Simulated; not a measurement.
Reactions of C3H4BClS, SMILES `CC#CB(S)Cl`.

Isolated molecules relaxed with PBE0-D4/def2-TZVP; ΔE leaves out vibrations. CBS: MP2 limit from def2 TZ/QZ plus the TZ coupled-cluster correction, frozen cores. This one scheme is used for every species. Elements past krypton have def2 core potentials. For Ge, Sn outer-core shells are correlated without core-valence functions, which leaves a few kJ/mol of doubt a bond. Scalar relativity is left out up to krypton. One conformer a species, not always the lowest.

| reaction | HF/CBS(def2) (kcal/mol) |
| --- | --- |
| `CC#CB(S)Cl` + `CBCO` → `OB(S)Cl` + `CBCC#CC` | -33.8 |
| `CC#CB(S)Cl` + `OBC=S` → `S=CB(S)Cl` + `CC#CBO` | 3.4 |
| `CC#CB(S)Cl` + NH₃ → `NB(S)Cl` + `C#CC` | -15.9 |
| `CC#CB(S)Cl` + `[OH][GeH3]` → `CC#C[O][GeH3]` + `SBCl` | 29.7 |
| `CC#CB(S)Cl` + `C=[CH][SnH3]` → `C=CB(S)Cl` + `CC#[C][SnH3]` | -4.5 |
| `CC#CB(S)Cl` + `OBF` → `FB(S)Cl` + `CC#CBO` | 5.4 |
| `CC#CB(S)Cl` + `[SH][GeH3]` → `SB(S)Cl` + `CC#[C][GeH3]` | 4.5 |

Task: Give the CCSD(T)/CBS values in the same order. (An estimate is asked.)

Result: the program gave: -35.5, 1.5, -12.9, 33.5, -2.6, 6.7, 2.2 kcal/mol.

Largest T1 diagnostic: 0.016, for `OBC=S`.

Wall-clock times of runs on species here (4 to 15 atoms): PBE0-D4/def2-TZVP relaxation (21 runs), 2.2 to 81 s each; PBE0-D4/def2-TZVP vibrational analysis (15 runs), 7.5 s to 2.6 min each. They ran on 2 to 4 threads of various AMD EPYC, Arm Neoverse and Intel Xeon processors (where recorded). Some hosts were shared, and the program was a development build.
